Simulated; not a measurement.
A set of 12 reactions (substitution), with CCSD(T)/CBS values in kJ/mol:

```
                                                                                reaction     ΔE
                                             `CCCNC` + `O[SiH3]` → `CCCO[SiH3]` + CH₃NH₂   19.8
                         `CC[O][Al]([Cl])[Cl]` + `BNC` → `BN(C)C` + `C[O][Al]([Cl])[Cl]`   35.4
                                       `CC(O)(F)C=N` + `CNC=O` → `CN(C=N)C=O` + `CC(O)F`  -13.0
        `C/N=C\CCl` + `C[N]=[Mo](=[O])([OH])[F]` → `C[N]=[Mo](=[O])([F])[O]C` + `N=CCCl`   10.1
                                                         `C=CCCO` + H–F → `C=CCCF` + H₂O   -4.3
                                 `C[Si]SC` + `[OH][Sn][Br]` → `C[O][Sn][Br]` + `CS[SiH]`   83.5
`CC(=O)[O][SnH3]` + `[OH][Zr]([F])([F])[Br]` → `C[O][Zr]([F])([F])[Br]` + `O=C[O][SnH3]`   72.7
                                    `N#CC1CC1` + `[SH][GeH3]` → `N#C[S][GeH3]` + `C1CC1`   32.1
                      `N[CH]([SiH3])[SbH2]` + `N[SiH3]` → `NC([SiH3])N[SiH3]` + `[SbH3]`   47.9
                      `C[SiH](C)[NH][AlH2]` + `O[Si]O` → `CO[Si]O` + `C[SiH2][NH][AlH2]`  103.3
                                                   `C#CBN=C` + CH₃NH₂ → `C#CNC` + `BN=C`   90.9
                                                `CCNBN` + `N[AsH2]` → `CC[AsH]N` + `NBN`  -49.8
```

Computed with an electronic-structure code on PBE0-D4/def2-TZVP structures; ΔE is electronic, products minus reactants. CCSD(T)/CBS adds triple-zeta CCSD(T) − MP2 to the extrapolated MP2 energy (def2 sets, frozen cores). This one scheme is used for every species. DFT in def2-TZVPP. B3LYP here is the variant with VWN-RPA as its local correlation; programs differ in this. Elements past krypton have def2 core potentials. For As, Br, Ge, Mo, Sb, Sn, Zr outer-core shells are correlated without core-valence functions, which leaves a few kJ/mol of doubt a bond. Scalar relativity is left out up to krypton. One conformer a species, not always the lowest. Close contacts that the SMILES don't draw, and that count in the energies: Sn···O 2.65 Å in `CC(=O)[O][SnH3]`.

Question: Give the mean, mean absolute and largest difference (level minus CCSD(T)/CBS, kJ/mol) for: PBE-D4, r2SCAN-D4, PBE0-D4, B3LYP-D4, ωB97M-V, r2SCAN, PBE0, MP2/def2-TZVPP, SCS-MP2/def2-TZVPP, CCSD/def2-TZVPP, HF/def2-QZVPP, MP2/def2-QZVPP, SCS-MP2/def2-QZVPP, CCSD/CBS(def2). (An estimate is asked.)

Answer: The calculation gave: 
```json
{"level": "PBE-D4", "mean": "-5.0", "mean absolute": "6.2", "largest": "-18.1"}
{"level": "r2SCAN-D4", "mean": "-3.4", "mean absolute": "4.2", "largest": "-12.4"}
{"level": "PBE0-D4", "mean": "-3.2", "mean absolute": "4.4", "largest": "-15.9"}
{"level": "B3LYP-D4", "mean": "-6.0", "mean absolute": "7.0", "largest": "-13.8"}
{"level": "ωB97M-V", "mean": "-2.0", "mean absolute": "3.1", "largest": "-12.3"}
{"level": "r2SCAN", "mean": "-3.5", "mean absolute": "4.3", "largest": "-12.4"}
{"level": "PBE0", "mean": "-3.4", "mean absolute": "5.1", "largest": "-15.6"}
{"level": "MP2/def2-TZVPP", "mean": "-0.2", "mean absolute": "3.2", "largest": "-6.2"}
{"level": "SCS-MP2/def2-TZVPP", "mean": "-2.7", "mean absolute": "2.7", "largest": "-8.2"}
{"level": "CCSD/def2-TZVPP", "mean": "-2.1", "mean absolute": "3.0", "largest": "-8.5"}
{"level": "HF/def2-QZVPP", "mean": "-5.8", "mean absolute": "10.3", "largest": "-19.1"}
{"level": "MP2/def2-QZVPP", "mean": "1.1", "mean absolute": "3.7", "largest": "7.7"}
{"level": "SCS-MP2/def2-QZVPP", "mean": "-1.3", "mean absolute": "1.9", "largest": "-4.9"}
{"level": "CCSD/CBS(def2)", "mean": "0.1", "mean absolute": "1.3", "largest": "3.2"}
```

The largest T1 diagnostic in the set is 0.022, for `C[N]=[Mo](=[O])([OH])[F]` (customary mark 0.02).

CCSD(T)/CBS is a level of theory with its own doubt, and the functionals carry their triple-zeta basis error, so these figures describe this set and don't rank the functionals.

Wall times of runs on species here (2 to 16 atoms): PBE-D4/def2-TZVPP single point (47 runs), 0.2 to 14 s each on 2 to 8 threads, plus one NVIDIA H100 GPU for 2 of the runs; B3LYP-D4/def2-TZVPP single point (47 runs), 0.25 to 16 s each on 2 to 8 threads, plus one NVIDIA H100 GPU for 2 of the runs; B97M-V/def2-TZVPP single point (35 runs), 0.45 to 75 s each on 2 to 8 threads, plus one NVIDIA H100 GPU for one of the runs; MP2/def2-QZVPP single point (40 runs), 4.3 to 55 s each on 2 to 8 threads, plus one NVIDIA H100 GPU for 3 of the runs; CCSD(T)/def2-QZVPP single point (7 runs), 0.75 s to 2.1 min each on 2 to 4 threads, plus one NVIDIA H100 GPU for 2 of the runs; PBE0-D4/def2-TZVP vibrational analysis (35 runs), 0.8 s to 5 min each on 2 to 8 threads, plus one NVIDIA H100 GPU for 2 of the runs. They ran on various AMD EPYC, Arm Neoverse and Intel Xeon processors (where recorded). Some hosts and some GPUs were shared with other jobs. The program was a development build.
